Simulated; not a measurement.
Ru(C5H4Me)(CO)2(SH) (C8H8O2RuS): single points at one geometry.

```yaml
crystal:
  periodic: [false, false, false]
  atoms:
    - {symbol: Ru, position_ang: [0.508029, 0.297765, -0.768815]}
    - {symbol: C, position_ang: [-0.681084, -0.412982, 1.112132]}
    - {symbol: C, position_ang: [-2.147044, -0.704831, 1.170006]}
    - {symbol: C, position_ang: [0.361155, -1.356430, 0.800711]}
    - {symbol: C, position_ang: [1.630293, -0.677266, 0.906841]}
    - {symbol: C, position_ang: [1.374253, 0.687210, 1.262187]}
    - {symbol: C, position_ang: [-0.056832, 0.849413, 1.384908]}
    - {symbol: H, position_ang: [-2.746420, 0.210279, 1.007297]}
    - {symbol: H, position_ang: [-2.407879, -1.116848, 2.167535]}
    - {symbol: H, position_ang: [-2.440933, -1.449185, 0.405332]}
    - {symbol: H, position_ang: [0.208854, -2.413174, 0.551328]}
    - {symbol: H, position_ang: [2.618276, -1.131104, 0.761650]}
    - {symbol: H, position_ang: [2.130120, 1.460504, 1.444493]}
    - {symbol: H, position_ang: [-0.582868, 1.773111, 1.654357]}
    - {symbol: C, position_ang: [1.399743, -0.520675, -2.173666]}
    - {symbol: O, position_ang: [1.974431, -1.059288, -3.031048]}
    - {symbol: C, position_ang: [0.758001, 1.975923, -1.522774]}
    - {symbol: O, position_ang: [0.917008, 3.043609, -1.958362]}
    - {symbol: S, position_ang: [-1.585593, 0.068192, -1.961305]}
    - {symbol: H, position_ang: [-1.231518, 0.475779, -3.212787]}
basis:
  gaussian: {orbitals: def2-SVP, initial_orbitals: start.molden}
correlation: {method: ccsd_t}
scf: {omitted_lower_state_checks: [starts]}
output: {orbitals: {seedname: orbitals}}
```

The file start.molden holds the orbitals of an earlier run on this structure, at another level or in another basis.

```sh
$ dft run in.yaml --threads 2 --pin off --events-out ev --progress --plain --max-ram 32768MiB --backend cuda --devices 0, --max-vram 18GiB
```

It prints (some lines left out):

```
Functional definition: HF
2325 factors; integrals over basis functions are off by at most 1.4e-3 eV
mean field evaluation 1: about -25807.6571 eV, gradient 3.2e1 eV
mean field evaluation 2: about -25809.8717 eV, gradient 2.0e0 eV
mean field evaluation 4: about -25810.5838 eV, gradient 1.5e0 eV
mean field evaluation 8: about -25810.5912 eV, gradient 1.7e-4 eV
mean field -25810.59119321 eV, -948.5217313035 hartree, gradient 2.6e-6 eV, S^2 0.000000; 0 other end points of the search recorded, 0 dependent functions left out
15 core orbitals not correlated: weight in the atoms' cores, before any rotation towards them, 1.000 or more for the frozen orbitals, at most 0.000 for the correlated occupied ones
reference -25810.59119321 eV, -948.5217313035 hartree; 37, 37 occupied and 177, 177 virtual orbitals, 2325 factors
second order -56.52737306 eV of doubles, -0.00000000 eV of singles
cycle   1  -52.58246628 eV  change     3.9e0 eV  update   3.3e-1
cycle   2  -55.26149318 eV  change    -2.7e0 eV  update   1.5e-1
cycle   3  -55.81595240 eV  change   -5.5e-1 eV  update   5.9e-2
cycle   4  -55.84065983 eV  change   -2.5e-2 eV  update   2.4e-2
cycle   5  -55.81312246 eV  change    2.8e-2 eV  update   1.2e-2
cycle   6  -55.81298710 eV  change    1.4e-4 eV  update   5.4e-3
cycle   7  -55.81203494 eV  change    9.5e-4 eV  update   2.1e-3
cycle   8  -55.80999115 eV  change    2.0e-3 eV  update   7.9e-4
cycle   9  -55.81098092 eV  change   -9.9e-4 eV  update   3.1e-4
cycle  10  -55.81136850 eV  change   -3.9e-4 eV  update   1.5e-4
cycle  11  -55.81100672 eV  change    3.6e-4 eV  update   8.3e-5
cycle  12  -55.81112749 eV  change   -1.2e-4 eV  update   4.5e-5
cycle  13  -55.81107775 eV  change    5.0e-5 eV  update   2.5e-5
perturbative correction -2.78072252 eV, -0.1021896677 hartree
Total energy: -25869.18299348 eV, -950.6749402483 hartree
Checks for a lower state left out: starts
```

Run time 10 s (2 threads of AMD EPYC 7R13 on a shared host and a share (18 GiB) of an NVIDIA H100 80GB HBM3), peak host memory 1.3 GiB.

As the first input, with `hamiltonian: {xc: {text: "exchange = 0.50*pbe_x + 0.50*exact_x\ncorrelation = pbe_c"}}` and without the key `correlation` (abridged; 6 s):

```
Functional definition: unnamed
mean field -25910.33501157 eV, -952.1872490192 hartree, gradient 1.7e-5 eV, S^2 0.000000
Total energy: -25910.33504205 eV, -952.1872501394 hartree
Checks for a lower state left out: starts
```

First input, but with `gaussian: {orbitals: def2-TZVP, initial_orbitals: start.molden}`, `correlation: {method: mp2}` (abridged; 7.5 s):

```
Functional definition: HF
mean field -25829.26020315 eV, -949.2078047643 hartree, gradient 9.2e-6 eV, S^2 0.000000
15 core orbitals not correlated: weight in the atoms' cores, before any rotation towards them, 1.000 or more for the frozen orbitals, at most 0.000 for the correlated occupied ones
second order -68.42332516 eV of doubles, -0.00000000 eV of singles
Total energy: -25897.68352831 eV, -951.7223155851 hartree
Checks for a lower state left out: starts
```

First input, but with `hamiltonian: {xc: {text: "exchange = 0.85*pbe_x + 0.15*exact_x\ncorrelation = pbe_c"}}` and without the key `correlation` (abridged; 6 s):

```
Functional definition: unnamed
mean field -25910.12402633 eV, -952.1794954549 hartree, gradient 1.5e-5 eV, S^2 0.000000
Total energy: -25910.12407935 eV, -952.1794974031 hartree
Checks for a lower state left out: starts
```

First input, but with `hamiltonian: {xc: {text: "exchange = 0.65*pbe_x + 0.35*exact_x\ncorrelation = pbe_c"}}` and without the key `correlation` (abridged; 6 s):

```
Functional definition: unnamed
mean field -25910.13150499 eV, -952.1797702903 hartree, gradient 1.7e-5 eV, S^2 0.000000
Total energy: -25910.13154518 eV, -952.1797717675 hartree
Checks for a lower state left out: starts
```

The first input with `gaussian: {orbitals: def2-TZVP, fitting: {mean_field: def2-universal-jkfit}, initial_orbitals: start.molden}`, `hamiltonian: {xc: r2scan, dispersion: d4}` and without the key `correlation` (abridged; 4.8 s):

```
Functional definition: r2SCAN
mean field -25941.03931661 eV, -953.3156114176 hartree, gradient 1.1e-5 eV, S^2 0.000000
Total energy: -25941.24757777 eV, -953.3232648738 hartree
Checks for a lower state left out: starts
```

As the first input, with `gaussian: {orbitals: def2-TZVP, fitting: {mean_field: def2-universal-jkfit}, initial_orbitals: start.molden}`, `hamiltonian: {xc: {name: BLYP}, dispersion: d4}` and without the key `correlation` (abridged; 6.5 s):

```
Functional definition: BLYP
mean field -25942.21329516 eV, -953.3587543335 hartree, gradient 1.6e-5 eV, S^2 0.000000
Total energy: -25943.83204512 eV, -953.4182422971 hartree
Checks for a lower state left out: starts
```

Geometry: PBE-D4/def2-SVP.

In the def2 sets Ru takes a core potential; there is no spin–orbit coupling. Correlated methods freeze 15 core orbitals; core or outer-core shells of Ru are correlated, in sets that lack core-valence functions. Single mean-field runs in def2-TZVP are fitted with def2-universal-jkfit.
